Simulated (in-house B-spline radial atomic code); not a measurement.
**OLYP excitations of Ra8+**

Method: OLYP. Computed with a B-spline radial code for spherical atoms: linear response of the closed shell [Xe] 4f14 5d10 6s2 with the functional's adiabatic kernel; scalar-relativistic (spin-free one-electron X2C), finite nucleus, no spin-orbit coupling, no double excitations, S, P, D and F terms only; shells from n = 4 respond. Only terms of natural parity with L up to 3 were computed.

Spin-orbit coupling is strong here, so these LS terms don't match observed levels.

Command:
```bash
python run_td.py task.json out
```
Settings (radii: box in bohr, nucleus in fm):
```
Z                        88
electrons                80
configuration            [Xe] 4f14 5d10 6s2
hamiltonian              x2c
method                   optx,lyp
box_radius               11.59
rms_radius               5.7211
intervals                68
```

Time taken, with all properties: 4.7 s on 1 thread of Arm Neoverse N1, with other jobs on the host.

The lowest states, in the order of their Tamm-Dancoff energies; the method's threshold (minus the highest occupied level) is 120.63 eV. Labels give the largest channel, * marks a mixed state, and oscillator strengths are full-response dipole values. Semilocal kernels can invert the small singlet-triplet splittings of Rydberg terms. Energies in eV:

| state | full response | Tamm-Dancoff | oscillator strength |
| --- | --- | --- | --- |
| 6s → 6p 3P | 21.472 | 21.600 | - |
| 6s → 6p 1P | 26.011 | 26.591 | 1.79 |
| 6s → 5f 3F | 37.58 | 37.67 | - |
| 6s → 5f 1F | 39.31 | 39.33 | - |
| 6s → 6d 3D | 48.79 | 48.83 | - |
| 6s → 6d 1D | ? | ? | - |
| 6s → 7s 3S | ? | ? | - |
| 6s → 7s 1S | 57.88 | 57.96 | - |
| 5d → 6p 3P | 64.82 | 64.88 | - |
| 5d → 6p 3F | 65.37 | 65.40 | - |

Task: Where does 6s → 7s 3S lie?

Result: At 56.69 eV in full response, 56.70 eV in Tamm-Dancoff.

Task: Where does 6s → 6d 1D lie?

Result: At 50.40 eV in full response, 50.45 eV in Tamm-Dancoff.

Task: How large is the singlet-triplet splitting of 6s → 6p (P terms) in Tamm-Dancoff?

Result: 4.99 eV, from the unrounded values.

Task: What polarisabilities and dispersion coefficient does the method give?

Result: Dipole 3.195 bohr³, quadrupole 4.22 bohr⁵, C6 12.48 hartree·bohr⁶ for two such species.
